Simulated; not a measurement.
U62+, 30 electrons, occupied as [Ar] 3d10 4s2.

Method: scalar-relativistic Kohn-Sham, LDA (Slater exchange, VWN5 correlation), spin-polarised, spherical densities, finite nucleus; Fermi nuclear charge, rms radius 5.8571 fm; computed with a radial shooting solver on a logarithmic mesh with Libxc functionals.

Energy parts (hartree):
total: -24640.5029
kinetic: 29445.3872
electron-nucleus: -57632.1007
Hartree: 3853.5554
exchange-correlation: -307.3449

Orbitals (lengths in bohr, moments of r in powers of bohr; <r^-3> diverges for s and p1/2; r(max) is where P^2 peaks):
| orbital | occ. | eigenvalue (hartree) | <1/r> | r(max) | <r^-3> | <r^4> |
|---|---|---|---|---|---|---|
| 1s | 2 | -4398.782 | 122.5 | 0.008138 | - | 1.963e-07 |
| 2s | 2 | -935.3658 | 28.94 | 0.04830 | - | 0.00002662 |
| 2p | 6 | -801.7345 | 24.20 | 0.04121 | 47710 | 0.00002406 |
| 3s | 2 | -332.8838 | 10.88 | 0.1355 | - | 0.0008693 |
| 3p | 6 | -295.2973 | 9.559 | 0.1376 | 12150 | 0.001001 |
| 3d | 10 | -264.1260 | 8.872 | 0.1118 | 1362 | 0.0007382 |
| 4s | 2 | -165.4055 | 5.386 | 0.2836 | - | 0.01161 |

The highest occupied level is 4s at -4500.9 eV. Summed over all electrons, <r^2> = 0.6225 bohr^2, which gives a Langevin (diamagnetic) susceptibility term of -0.493 x 10^-6 cm^3/mol.

The calculation behind this took 0.15 s (wall time) on one thread (processor not recorded).
